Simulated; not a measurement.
Isoelectronic series with 68 electrons, all held in the configuration [Xe] 4f12 6s2, which need not be the ground one along the series. Calculated with a radial shooting solver on a logarithmic mesh with Libxc functionals: scalar-relativistic Kohn-Sham, r2SCAN, spin-polarised, spherical densities, finite nucleus; open shells are filled with parallel spins first (spin-orbit coupling, left out, can overturn this in heavy ions); meta-GGA in the generalised Kohn-Sham scheme; Fermi nuclear charge, rms radius of each element as measured or else 0.836 A^(1/3) + 0.57 fm. Total energies (hartree) and mean radii <r> (bohr):

| ion | E (hartree) | 4f down | 6s down | 6s up | 4f up |
|---|---|---|---|---|---|
| Er | -13086.4014 | 0.8473 | 4.102 | 4.052 | 0.8165 |
| Os8+ | -17230.6751 | 0.5251 | 1.900 | 1.895 | 0.5226 |
| U24+ | -27710.9415 | 0.3401 | 1.074 | 1.072 | 0.3395 |
| Fm32+ | -34193.5807 | 0.2922 | 0.8858 | 0.8849 | 0.2918 |
| Hs40+ | -41654.1985 | 0.2567 | 0.7503 | 0.7496 | 0.2564 |
| Lv48+ | -50267.3912 | 0.2292 | 0.6457 | 0.6453 | 0.2289 |

Estimate the row of Po16+.

Answer. E (hartree) -22085.6781; 4f down 0.4096; 6s down 1.362; 6s up 1.359; 4f up 0.4085.

Time and hardware: 7 timed runs behind this needed 0.33 to 1 s of wall time each (median 0.34 s), on one thread (processor not recorded).
